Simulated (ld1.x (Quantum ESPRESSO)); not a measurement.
## Building the ultrasoft potential for Pd (PBE, scalar-relativistic).

- Element: palladium
- Generator: ld1.x (Quantum ESPRESSO) 7.5
- Type: ultrasoft
- Functional: PBE
- Relativity: scalar-relativistic
- Frozen core: [Ar] 3d10
- Valence charge: 18
- Reference configuration: 4s2 4p6 4d10 5s0 5p0
- Partial waves: 4s (bound): rcut 1.55, rcutus 1.80 bohr; 5s (bound, empty): rcut 1.55, rcutus 1.80 bohr; 4p (bound): rcut 1.70, rcutus 2.05 bohr; 5p (bound, empty): rcut 1.70, rcutus 2.05 bohr; 4d (bound): rcut 1.85, rcutus 2.00 bohr; 4d channel at 1 Ry: rcut 1.85, rcutus 2.00 bohr
- Local potential: all-electron potential smoothed inside 1.35 bohr (lloc = -2)
- Core correction: none
- Augmentation charge: PSQ, inside the norm-conserving radii

All-electron outer shells of the reference configuration (PBE, scalar-relativistic, ld1.x):

```tsv
shell	level (eV)	outermost node (bohr)	outermost maximum (bohr)
3p	-516.07	0.15	0.34
3d	-325.51	–	0.28
4s	-85.33	0.45	0.85
4p	-51.20	0.46	0.91
4d	-4.05	0.45	1.10
5s	-3.32	1.15	2.67
5p	-0.31	1.32	4.52
```

Calculated quality:

| Item | Value |
| --- | --- |
| Configuration tests | test run stopped at test 6 of 7 (negative rho), 3 before it not solved; not counted: 4s2 4p6 4d8 5s0 5p0 (solver errors, printed error -2649 eV); 4s2 4p6 4d7 5s0 5p0 (solver errors, printed error -2412 eV); 4s1 4p6 4d10 5s0 5p0 (solver errors, printed error -2840 eV) |
| Lowest eigenvalue of the overlap operator | -6.11 (p channel); it is negative, so in a basis up to 400 Ry S is not positive definite and the file is unfit for use |
| Density cutoff estimated by the generator | 130 Ry |

The ghost test of this file was not conclusive. Its overlap operator is not positive definite in a basis up to 400 Ry (lowest eigenvalue p -6.11), so the file is unfit for use: the generalised eigenproblem breaks down once the basis is large enough, and its test numbers describe a broken file.

Generation and tests took about 1.8 s on one core of a shared server CPU.
